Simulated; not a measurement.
A set of 12 reactions (ligand exchange), with CCSD(T)/CBS values in kJ/mol:

| reaction | ΔE |
| --- | --- |
| `[AlH2][SiH2][SiH2][SiH3]` + H₂Te → `[SiH3][SiH2][TeH]` + `[AlH2][SiH3]` | -36.6 |
| `[AlH2][SiH2][SiH3]` + `N=[C]1[CH2][GeH2]1` → `[SiH3]/N=[C]1/[CH2][GeH2]1` + `[AlH2][SiH3]` | -39.6 |
| `CB(F)[NH][AlH2]` + `N[Si]1(Cl)CO1` → `[AlH2][NH][Si]1(Cl)CO1` + `CB(N)F` | -12.0 |
| `C[SiH](F)CO` + `O[SiH2]O` → `C[SiH](F)O[SiH2]O` + CH₃OH | -147.9 |
| `CS[SiH3]` + `[OH][Cd][O][SiH3]` → `[SiH3][O][Cd][O][SiH3]` + CH₃SH | -48.8 |
| `[F][Al]([F])[SH]` + H₂S → `[F][Al]([SH])[SH]` + H–F | 66.9 |
| `C[SiH2][O][GeH3]` + H–F → `[F][GeH3]` + `C[SiH2]O` | -10.3 |
| `[AlH2][SiH2][SiH2][SiH3]` + `[OH][Al]([OH])[F]` → `[OH][Al]([F])[O][SiH3]` + `[AlH2][SiH2][SiH3]` | -88.5 |
| `N[SiH](Cl)O[SiH3]` + `[OH][GeH2][SH]` → `[SiH3][O][GeH2][SH]` + `N[SiH](O)Cl` | 1.9 |
| `CB/C=C/Cl` + `CCS` → `CBSCC` + `C=CCl` | -70.3 |
| `O[SiH](F)[SiH2]Cl` + `N=CO` → `O/C=N/[SiH2]Cl` + `O[SiH2]F` | -78.6 |
| `[SiH3][Ga]1[O][SiH2][S]1` + `N=C1C[SiH2]1` → `[SiH3]/N=C1\C[SiH2]1` + `[O]1[SiH2][S][GaH]1` | -1.2 |

Program: an electronic-structure code. Geometries: PBE0-D4/def2-TZVP. ΔE: electronic, gas phase. CCSD(T)/CBS adds triple-zeta CCSD(T) − MP2 to the extrapolated MP2 energy (def2 sets, frozen cores). This one scheme is used for every species. Double bonds are as drawn, so ΔE can hold a change between cis and trans. Functionals use def2-TZVPP. B3LYP here is the variant with VWN-RPA as its local correlation; programs differ in this. def2 core potentials past Kr. For Cd, Ga, Ge, Te outer-core shells are correlated without core-valence functions, which leaves a few kJ/mol of doubt a bond. Scalar relativity is left out up to krypton. Each species was taken in one conformer, which may not be the lowest. Close contacts that the SMILES don't draw, and that count in the energies: H···Al 2.01 Å in `[AlH2][SiH2][SiH2][SiH3]`; Al···F 2.01 Å in `CB(F)[NH][AlH2]`.

Give the mean, mean absolute and largest difference (level minus CCSD(T)/CBS, kJ/mol) for: PBE-D4, B3LYP-D4, ωB97X-V, B2PLYP, PBE, r2SCAN, PBE0, B3LYP, HF/def2-TZVPP, MP2/def2-TZVPP, HF/def2-QZVPP, SCS-MP2/def2-QZVPP, MP2/CBS(def2), CCSD/CBS(def2). (Estimate.)

The calculation gave: 
| level | mean | mean absolute | largest |
| --- | --- | --- | --- |
| PBE-D4 | 9.1 | 12.9 | 34.4 |
| B3LYP-D4 | -1.1 | 3.6 | -8.5 |
| ωB97X-V | 0.1 | 3.2 | -10.6 |
| B2PLYP | -3.8 | 5.7 | -13.4 |
| PBE | 8.2 | 12.2 | 26.9 |
| r2SCAN | 2.1 | 4.5 | -12.8 |
| PBE0 | 4.9 | 8.1 | 16.5 |
| B3LYP | -2.6 | 6.0 | -17.4 |
| HF/def2-TZVPP | -15.1 | 19.4 | -58.3 |
| MP2/def2-TZVPP | -4.3 | 4.5 | -12.5 |
| HF/def2-QZVPP | -15.6 | 20.6 | -61.2 |
| SCS-MP2/def2-QZVPP | -5.9 | 7.2 | -17.9 |
| MP2/CBS(def2) | -3.7 | 4.5 | -11.2 |
| CCSD/CBS(def2) | -1.6 | 2.5 | -8.6 |

The largest T1 diagnostic in the set is 0.016, for `[OH][Cd][O][SiH3]` (customary mark 0.02).

CCSD(T)/CBS is a level of theory with its own doubt, and the functionals carry their triple-zeta basis error, so these figures describe this set and don't rank the functionals.

Wall times of runs on species here (2 to 14 atoms): PBE-D4/def2-TZVPP single point (44 runs), 0.2 to 4.3 s each on 2 to 4 threads, plus one NVIDIA H100 GPU for 4 of the runs; B3LYP-D4/def2-TZVPP single point (44 runs), 0.25 to 8.5 s each on 2 to 4 threads, plus one NVIDIA H100 GPU for 4 of the runs; wB97X-V/def2-TZVPP single point (44 runs), 0.4 to 14 s each on 2 to 4 threads, plus one NVIDIA H100 GPU for 4 of the runs; MP2/def2-QZVPP single point (35 runs), 3.9 to 37 s each on 2 to 4 threads, plus one NVIDIA H100 GPU for 4 of the runs; PBE0-D4/def2-TZVP relaxation (44 runs), 0.6 to 97 s each on 2 to 4 threads, plus one NVIDIA H100 GPU for 4 of the runs; PBE0-D4/def2-TZVP vibrational analysis (34 runs), 1.2 s to 4 min each on 2 to 4 threads, plus one NVIDIA H100 GPU for 3 of the runs. They ran on various AMD EPYC, Arm Neoverse and Intel Xeon processors (where recorded). Some hosts and some GPUs were shared, so the times are rough. The program was a development build.
